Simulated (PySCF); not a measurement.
C3H7O (SMILES C[CH]CO), doublet, at a GFN2-xTB geometry, atoms displaced at random by about 0.08 Å a coordinate.

The PySCF input:
```python
from pyscf import gto, scf, dft

mol = gto.Mole()
mol.atom = '''
    C    -2.00246137   -0.31102130    0.20766255
    C    -0.55536189    0.24408641    0.22386299
    C     0.63459612   -0.10341976   -0.33852742
    O     1.94041421    0.29407014    0.02004059
    H    -1.84937678   -1.15880231   -0.11075502
    H    -2.45662102   -0.34323529    1.17044906
    H    -2.75357253    0.30364165   -0.37408360
    H    -0.49799467    1.41855125    0.79133784
    H     0.64732083   -1.32664037   -0.49361804
    H     0.64461363    0.00302884   -1.46327661
    H     1.94915385    0.39133422    1.08172472
'''
mol.basis = 'sto-3g'
mol.spin = 1
mol.verbose = 4
mol.build()

mf = dft.UKS(mol)
mf.xc = 'r2scan'
mf.kernel()
g = mf.nuc_grad_method()
grad = g.kernel()
```

**Question.** What does this run give for the HOMO energy, dipole moment, <S^2>, Mulliken (on the basis functions themselves) charges in atom order, total energy, nuclear repulsion energy?

**Answer.** 
```json
{
 "HOMO energy": "-2.09 eV",
 "dipole_moment": "1.29 D",
 "<S^2>": "0.760",
 "Mulliken (on the basis functions themselves) charges in atom order": "C1 -0.30, C2 -0.03, C3 -0.06, O4 -0.23, H5 0.12, H6 0.10, H7 0.09, H8 0.01, H9 0.03, H10 0.08, H11 0.17",
 "total_energy": "-190.998501 Ha",
 "nuclear_repulsion_energy": "120.3645 Eh"
}
```

These values belong to the state on which the SCF converged, which isn't shown to be the lowest.
